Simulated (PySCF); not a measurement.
Substituent effects on chemical shifts

Parent skeleton `[CH2:1]=[CH:2][O:3][SiH2:4][OH:5]`; one hydrogen on atom 2 is replaced by X. Hydrogens on one atom are averaged.

Theoretical values (PySCF 2.14.0 with density-fitted response routines): structure optimised with GFN2-xTB, σ from GIAO-PBE0/pcSseg-1. Non-relativistic, single conformer, rapidly exchanging positions averaged, no solvent.

δ = σ(ref) − σ, references computed at the same level: 13C, 29Si, 1H vs TMS; 17O against H2O.

Known members:
```
             X     C1     C2     O3    Si4    O5  H(C1)  H(Si4)
          COOH  114.1  151.6  140.4  -41.9  65.4   5.90    4.80
          OiPr   62.0  166.6  131.2  -34.9  26.8   3.39    5.13
N-pyrrolidinyl   59.5  160.7  128.9  -34.7  31.6   2.81    5.09
       CH2SiH3   91.6  166.0  154.7  -41.0  50.5   4.39    4.82
```

Four more derivatives gave (δ, ppm):
| compound | C1 | C2 | O3 | Si4 | O5 | H(C1) | H(Si4) |
| --- | --- | --- | --- | --- | --- | --- | --- |
| 1 | 80.4 | 169.1 | 129.5 | -34.3 | 27.6 | 4.01 | 5.16 |
| 2 | 85.9 | 179.4 | 148.1 | -35.0 | 30.8 | 3.98 | 5.06 |
| 3 | 92.8 | 169.6 | 147.8 | -40.4 | 50.1 | 4.43 | 4.85 |
| 4 | 97.1 | 154.5 | 122.3 | -31.1 | 25.5 | 4.86 | 5.18 |

Q: Their substituents are C2H5, CF3, N=CH2, cPent. Which is which?

A: 1: X = N=CH2 (C=NC(=C)O[SiH2]O); 2: X = cPent (C=C(O[SiH2]O)C1CCCC1); 3: X = C2H5 (C=C(CC)O[SiH2]O); 4: X = CF3 (C=C(O[SiH2]O)C(F)(F)F).

Experimental scales use liquid or dissolved standards, which lie at an offset from isolated H2O (liquid H2O: subtract about 36 ppm).

Time and hardware: 8 timed runs behind this (PBE0/pcSseg-1 NMR shielding; inputs of 14 to 24 atoms) took 21 s to 3 min of wall time each (median 35 s), on one thread of Arm Neoverse V1 or Intel Xeon at 2.5 GHz. The hosts were shared with other jobs.
